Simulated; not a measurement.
One change: `FC1=CB1` becomes `F[C]1=[CH][AlH]1`.

PBE0-D4/def2-TZVP geometries, multiplicity 1.

```tsv
property	`FC1=CB1`
zero-point energy (PBE0-D4/def2-TZVP) / kJ/mol	92.5
ideal-gas entropy at 298 K and 1 bar (rigid rotor, harmonic PBE0-D4/def2-TZVP) / J/(mol·K)	267
LUMO energy (PBE0/def2-TZVPP) / eV	-0.25
HOMO–LUMO gap (B3LYP/def2-TZVPP) / eV	7.91
HOMO–LUMO gap (ωB97M-V/def2-TZVPP) / eV	12.68
HOMO–LUMO gap (PBE0/def2-TZVPP) / eV	8.37
```

**Question.** What does the change do to each property? (Estimate.)

**Answer.** The program gave:
```csv
property,`F[C]1=[CH][AlH]1`,shift
zero-point energy (PBE0-D4/def2-TZVP) / kJ/mol,76.8,-15.7
"ideal-gas entropy at 298 K and 1 bar (rigid rotor, harmonic PBE0-D4/def2-TZVP) / J/(mol·K)",284,17
LUMO energy (PBE0/def2-TZVPP) / eV,-0.98,-0.73
HOMO–LUMO gap (B3LYP/def2-TZVPP) / eV,5.96,-1.95
HOMO–LUMO gap (ωB97M-V/def2-TZVPP) / eV,10.17,-2.51
HOMO–LUMO gap (PBE0/def2-TZVPP) / eV,6.37,-2.00
```

With PBE0 the HOMO rises by 1.27 eV and the LUMO falls by 0.73 eV, so the gap narrows by about 2.00 eV. PBE moves the HOMO by 1.08 eV and ωB97M-V by 1.38 eV.

B3LYP here is the variant with VWN-RPA as its local correlation; programs differ in this.

Positive LUMOs are unbound, so they and the gaps depend on the basis.

Wall times of runs on species here (6 atoms): PBE0-D4/def2-TZVPP single point (2 runs), 0.7 to 2 s each; B97M-V/def2-TZVPP single point (2 runs), 1.6 to 6.5 s each; PBE0-D4/def2-TZVP relaxation (2 runs), 4.6 to 18 s each; PBE0-D4/def2-TZVP vibrational analysis (2 runs), 20 to 40 s each. They ran on 2 threads of AMD EPYC 9R45 or Arm Neoverse V1. The hosts were shared, and the program was a development build.
